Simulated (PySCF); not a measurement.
NICS in isomers of C5H8NP.

NICS = −σ at a ghost point: NICS(0) at the centroid of the ring atoms, NICS(1) 1 Å to either side along the normal of their mean plane, zz for the tensor component along that normal. Level: GIAO PBE0/pcSseg-1 (PySCF, non-relativistic, gas phase) on the GFN2-xTB geometries, one conformer each. Atom numbers follow the mapped SMILES.

Problem. Order these rings by mean NICS(1)zz, lowest (most negative) first (ppm).
A. ring C3–N4–C5–C6–P7 in `[CH3:1][CH2:2][c:3]1[nH:4][cH:5][cH:6][p:7]1`
B. ring C2–C3–N4–C6–P7 in `[CH3:1][c:2]1[cH:3][n:4]([CH3:5])[cH:6][p:7]1`
C. ring N3–C4–C5–C6–C7 in `[P:1]#[C:2][N:3]1[CH2:4][CH2:5][CH2:6][CH2:7]1`

Solution. A (-28.1), B (-26.1), C (-5.9).

```csv
SMILES,ring,NICS(0),NICS(1),NICS(1)zz,HOMA,rms pucker (Å),ring atoms with four or more neighbours
CCc1[nH]ccp1,5-membered ring with N and P; formal bonds all aromatic,-12.9,-11.1,-28.1,0.83,0.00,0
Cc1cn(C)cp1,5-membered ring with N and P; formal bonds all aromatic,-12.2,-10.7,-26.1,0.81,0.00,0
P#CN1CCCC1,5-membered ring with N; formal bonds all single,-7.8,-4.0,-5.9,–,0.15,4
```

NICS(0) gives the same order. The isotropic NICS(1) gives the same order. HOMA uses Krygowski's 1993 parameters; it is left out where a ring has a four-coordinate atom, a triple bond, no multiple bond or a kind of bond without parameters. NICS(1) and NICS(1)zz are means over the two faces.

Timing: 3 timed runs behind this (PBE0/pcSseg-1 NMR shielding; inputs of 15 atoms) took 17 to 72 s of wall time each, on one thread of Arm Neoverse V2 (where recorded). Some machines were shared with other jobs.
